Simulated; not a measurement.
Two members of one family (Series AlX3), computed with an electronic-structure code in the gas phase. The two geometries come from different levels. Binding counts from free atoms in the multiplicity of their measured ground term, without zero-point energy. The structures are stationary points that may keep the symmetry of their start.

First: Al(OH)3 (singlet, charge 0, PBE-D4/def2-TZVP geometry).

```xyz
7

Al    0.000    0.000    0.000
O    -1.499    0.785    0.227
H    -1.594    1.724    0.019
O     0.159   -1.659    0.370
H    -0.597   -2.159    0.708
O     1.340    0.874   -0.596
H     2.192    0.435   -0.728
```

| level | HOMO (eV) | LUMO (eV) | gap (eV) | binding per atom (eV) |
| --- | --- | --- | --- | --- |
| PBE-D4/def2-TZVP | -7.28 | -1.41 | 5.87 | 4.15 |
| revPBE-D4/def2-TZVP | -7.20 | -1.27 | 5.92 | 4.02 |
| r2SCAN-D4/def2-TZVP | -7.67 | -0.88 | 6.79 | 4.11 |
| PBE0-D4/def2-SVP | -8.63 | -0.25 | 8.37 | 3.97 |
| PBE0-D4/def2-TZVP | -9.00 | -0.54 | 8.46 | 4.01 |

Second: Al(CN)3 (singlet, charge 0, PBE-D4/def2-SVP geometry).

Cartesian coordinates in Å:
```
Al -0.0008 -0.0008 -0.0007
C 0.8746 1.6363 -0.4832
N 1.4123 2.6413 -0.7725
C -1.1030 -0.9123 -1.2796
N -1.7756 -1.4706 -2.0646
C 0.2256 -0.7249 1.7607
N 0.3668 -1.1690 2.8398
```

Q: Estimate the same table for the second.

A: 
| level | HOMO (eV) | LUMO (eV) | gap (eV) | binding per atom (eV) |
| --- | --- | --- | --- | --- |
| PBE-D4/def2-TZVP | -9.22 | -4.74 | 4.48 | 5.58 |
| revPBE-D4/def2-TZVP | -9.15 | -4.60 | 4.55 | 5.39 |
| r2SCAN-D4/def2-TZVP | -9.59 | -4.57 | 5.02 | 5.24 |
| PBE0-D4/def2-SVP | -10.56 | -3.86 | 6.70 | 5.33 |
| PBE0-D4/def2-TZVP | -10.65 | -3.99 | 6.66 | 5.28 |

Cost: 20 timed runs behind this (inputs of 7 atoms) took 0.55 to 33 s of wall time each (median 2.6 s), on 4 threads of Arm Neoverse V1 or Arm Neoverse V2. For example: PBE0-D4/def2-SVP single point (2 runs), 0.55 to 1.1 s each; PBE-D4/def2-SVP relaxation, 2.6 s; r2SCAN-D4/def2-TZVP single point (3 runs), 1.6 to 33 s each; PBE-D4/def2-TZVP single point (4 runs), 0.8 to 17 s each. Each time covers all that its run computed. The hosts were shared with other jobs. The program was a development build.
